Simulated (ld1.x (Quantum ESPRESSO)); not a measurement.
PBE TM dataset for Cm (Z = 96), scalar-relativistic all-electron reference.

* Element: Cm
* Generator: ld1.x (Quantum ESPRESSO) 7.5
* Type: norm-conserving Troullier–Martins (Kleinman–Bylander form)
* Functional: PBE
* Relativity: scalar-relativistic
* Frozen core: [Xe] 4f14 5d10
* Valence charge: 18
* Reference configuration: 5f7 6s2 6p6 6d1 7s2 7p0
* Partial waves: 6s (bound): rc 2.30 bohr; 6p (bound): rc 2.70 bohr; 6d (bound): rc 3.50 bohr; 5f (bound): rc 1.05 bohr
* Local potential: all-electron potential smoothed inside 1.75 bohr (lloc = -1)
* Core correction: none

Occupied shells without a wave of their own: 7s. They enter only through the test configuration that unscreens the potential.

All-electron outer shells of the reference configuration (PBE, scalar-relativistic, ld1.x):

```tsv
shell	level (eV)	outermost node (bohr)	outermost maximum (bohr)
5p	-247.49	0.38	0.65
5d	-121.04	0.40	0.73
6s	-56.05	0.72	1.23
6p	-25.95	0.82	1.49
5f	-6.80	0.40	0.91
7s	-4.53	1.60	3.23
6d	-2.01	0.98	2.25
7p	-1.11	2.06	4.82
```

Task: Is a potential produced?

Result: No. ld1.x (Quantum ESPRESSO) 7.5 stopped with "run_pseudo: Errors in PS-KS equation": the pseudo-atom solver did not find the valence states with the expected number of nodes, which is the usual sign of a ghost state. Before that it printed "Warning: n=2, l=0 expected 1 nodes, found 2".

Run time: the run behind this lasted 1.3 s of wall time on one thread (processor not recorded).
